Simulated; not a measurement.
The numbers below are computed, except where a source is named.
Q: The table gives one normalised radial function P(r) = r R(r) of Og in [Rn] 5f14 6d9 7s2 7p6 6f1 (r in bohr). Code: a radial shooting solver on a logarithmic mesh with Libxc functionals. Model: scalar-relativistic Kohn-Sham, MS2 meta-GGA, spin-unpolarised, spherical densities, finite nucleus; meta-GGA in the generalised Kohn-Sham scheme; Fermi nuclear charge, rms radius 6.14 fm (estimated from 0.836 A^(1/3) + 0.57 fm).

r	P
0.00275	0.0006
0.003305	0.0010
0.004005	0.0017
0.004814	0.0026
0.005787	0.0042
0.007011	0.0067
0.008428	0.0104
0.01013	0.0161
0.01218	0.0247
0.01475	0.0379
0.01774	0.0562
0.02132	0.0815
0.02583	0.1165
0.03105	0.1582
0.03732	0.2055
0.04522	0.2538
0.05436	0.2868
0.06534	0.2896
0.07853	0.2435
0.09516	0.1298
0.1144	-0.0361
0.1375	-0.2218
0.1666	-0.3655
0.2002	-0.3771
0.2407	-0.2204
0.2916	0.0890
0.3506	0.4009
0.4214	0.5631
0.5065	0.4599
0.6137	0.0787
0.7377	-0.4081
0.8867	-0.8250
1.074	-1.0390
1.291	-1.0022
1.552	-0.7989
1.881	-0.5263
2.261	-0.2980
2.718	-0.1443
3.267	-0.0580
3.958	-0.0173
4.758	-0.0042
5.719	-0.0007
6.929	-0.0001
8.329	0.0000
10.01	0.0000
12.13	0.0000
14.58	0.0000
17.53	0.0000
21.07	0.0000
25.53	0.0000
30.69	0.0000
36.88	0.0000
44.69	0.0000
53.72	0.0000

Which n and l does it have? It may be an empty orbital.

A: n = 6, l = 2: the number of nodes gives n - l - 1 = 3, the rise at small r (about r^(l+1), flatter next to the nucleus through relativity) gives l, and the extent must fit the shell. The curve is that of 6d. 6d: eigenvalue -46.590 eV, 3 radial nodes at r = 0.110, 0.277, 0.633 bohr, <r> = 1.28 bohr, 90 % of the charge inside 1.85 bohr.

Timing: the run behind this needed 0.21 s of wall time on one thread (processor not recorded).
